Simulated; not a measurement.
Input (PBE0/def2-TZVPD):

Input:
```yaml
crystal:
  periodic: [false, false, false]
  atoms:
    - {symbol: Cs, position_ang: [-0.00000000, -0.00000000, -0.33804873]}
    - {symbol: F, position_ang: [0.00000000, 0.00000000, 2.06585338]}
basis:
  gaussian:
    orbitals: def2-TZVPD
hamiltonian:
  xc: {name: PBE0}
magnetization: {spin_polarized: true, initial_magnetization: 2}
```

Output:

```
WARN dft: RAYON_NUM_THREADS=1 ignored (pool sized by the plan → 1); use --threads N
Functional definition: PBE0
integrals: 0.02 GiB planned
506 factors; their error is unknown
mean field: 0.21 GiB planned
mean field evaluation 1: about -3259.6270 eV, gradient 9.3e0 eV
mean field evaluation 2: about -3259.6617 eV, gradient 1.0e1 eV
mean field evaluation 4: about -3259.9792 eV, gradient 2.0e-1 eV
mean field evaluation 8: about -3259.9883 eV, gradient 6.0e-3 eV
mean field evaluation 16: about -3259.9883 eV, gradient 3.3e-5 eV
mean field evaluation 32: about -3259.9883 eV, gradient 6.1e-6 eV
mean field -3259.98830054 eV, -119.8023603454 hartree, gradient 6.1e-6 eV, S^2 2.002864; 3 other end points of the search recorded, 0 dependent functions left out
reference -3259.98834007 eV, -119.8023617981 hartree; 10, 8 occupied and 62, 64 virtual orbitals, 506 factors
Total energy: -3259.98834007 eV, -119.8023617981 hartree
```
